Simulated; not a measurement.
Question: Species: Ra28+. Configuration: [Kr] 4d10 4f14 (the NIST ground configuration). All-electron calculation, scalar-relativistic Kohn-Sham, r2SCAN, spin-polarised, spherical densities, finite nucleus; meta-GGA in the generalised Kohn-Sham scheme; Fermi nuclear charge, rms radius 5.7211 fm. Program: a radial shooting solver on a logarithmic mesh with Libxc functionals. Some entries of the table are withheld. Estimate them.

| orbital | occ. | eigenvalue (eV) | r(max) (bohr) |
|---|---|---|---|
| 1s | 2 | -105036.0 | 0.008783 |
| 2s | 2 | -19971.06 | (1) |
| 2p | 6 | -16955.45 | 0.04362 |
| 3s | 2 | -5531.313 | 0.1456 |
| 3p | 6 | -4679.983 | 0.1473 |
| 3d | 10 | -3889.511 | 0.1203 |
| 4s | 2 | -1911.893 | 0.3246 |
| 4p | 6 | -1629.347 | 0.3441 |
| 4d | 10 | (2) | 0.3468 |
| 4f | 14 | (3) | (4) |

Answer: 
(1) 2s r(max) (bohr): 0.05163
(2) 4d eigenvalue (eV): -1326.234
(3) 4f eigenvalue (eV): -1000.306
(4) 4f r(max) (bohr): 0.3027

Cost: the calculation behind this took 0.24 s of wall time on one thread (processor not recorded).
